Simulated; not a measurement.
Reactions of C$_{2}$H$_{9}$BO$_{2}$Si (`CCB(O)O[SiH3]`).

Isolated molecules relaxed with PBE0-D4/def2-TZVP; ΔE leaves out vibrations. CCSD(T)/CBS is the MP2 limit (def2-TZVPP, def2-QZVPP) plus CCSD(T) − MP2 in def2-TZVPP, frozen cores. This one scheme is used for every species. For Se outer-core shells are correlated without core-valence functions, which leaves a few kJ/mol of doubt a bond. Scalar relativity is left out up to krypton. One conformer a species, not always the lowest.

Task: Order these by ΔE at CCSD(T)/CBS, lowest first. (Best estimate.)
A. `CCB(O)O[SiH3]` + `O[SiH2]N[SiH3]` → `O[SiH]([SiH3])N[SiH3]` + `CCB(O)O`
B. `CCB(O)O[SiH3]` + `C#C[SeH]` → `C#C[Se][SiH3]` + `CCB(O)O`
C. `CCB(O)O[SiH3]` + `[OH][Al]([OH])[OH]` → `[OH][Al]([OH])[O][SiH3]` + `CCB(O)O`
D. `CCB(O)O[SiH3]` + ethane → `CCB(O)CC` + silanol
E. `CCB(O)O[SiH3]` + `N[SiH](Cl)Cl` → `[SiH3]N[SiH](Cl)Cl` + `CCB(O)O`

Result: C (-4.6 kcal/mol), B (+5.4 kcal/mol), E (+7.9 kcal/mol), A (+22.9 kcal/mol), D (+34.4 kcal/mol).

Largest T1 diagnostic: 0.012, for `O[SiH]([SiH3])N[SiH3]`.

Wall-clock times of runs on species here: CCSD(T)/def2-QZVPP single point (2 runs), 27 s to 4.8 min each. They ran on 2 threads of AMD EPYC 7R13 (where recorded), plus one NVIDIA H100 GPU for one of the runs. Some shared hosts and GPUs; development build.
